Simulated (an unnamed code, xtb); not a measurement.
One start, two levels: C4H5B (intended: SMILES B1C=CC=C1), flat start with 0.03 A of noise.

```xyz
10

B     -0.0921     0.9259    -0.9019
C     -1.1720     0.5373     0.1129
C     -0.7091    -0.6329     0.9373
C      0.7794    -0.9284     0.5413
C      1.1956     0.0972    -0.6276
H     -0.0531     1.8234    -1.6727
H     -2.1873     0.9144     0.0874
H     -1.2468    -1.1989     1.6522
H      1.3844    -1.7148     0.9386
H      2.1010     0.1767    -1.0674
```
Charge 0, spin multiplicity 1.

With GFN2-xTB (xtb) the first stationary point (minimum) lies 53.4 kcal/mol below the start; the intended bonds are there; point group C2v.

What does PBE0-D3(BJ)/def2-TZVP, restricted in the unnamed code give from the same start?

The same connectivity: the first stationary point (minimum) lies 53.6 kcal/mol below the start; the intended bonds are there; point group C2v.
Bond lengths (Å): B1–C2 1.577, B1–C5 1.577, B1–H6 1.194, C2–C3 1.337, C2–H7 1.082, C3–C4 1.508, C3–H8 1.086, C4–C5 1.337, C4–H9 1.086, C5–H10 1.082; angles (°): C2–B1–C5 104.8, C2–B1–H6 127.6, C5–B1–H6 127.6, B1–C2–C3 105.9, B1–C2–H7 130.5, C3–C2–H7 123.7, C2–C3–C4 111.7, C2–C3–H8 126.5, C4–C3–H8 121.7, C3–C4–C5 111.7, C3–C4–H9 121.7, C5–C4–H9 126.5, B1–C5–C4 105.9, B1–C5–H10 130.5 (the first ones only).  Bonds are judged by distance (1.2 times the sum of covalent radii, 1.32 for bridging hydrogen, 1.5 where pieces are held stiffly; atoms across a flat four-ring of two O, N, S or halogen bridges, and doubly bridged s-block atoms, are not joined).
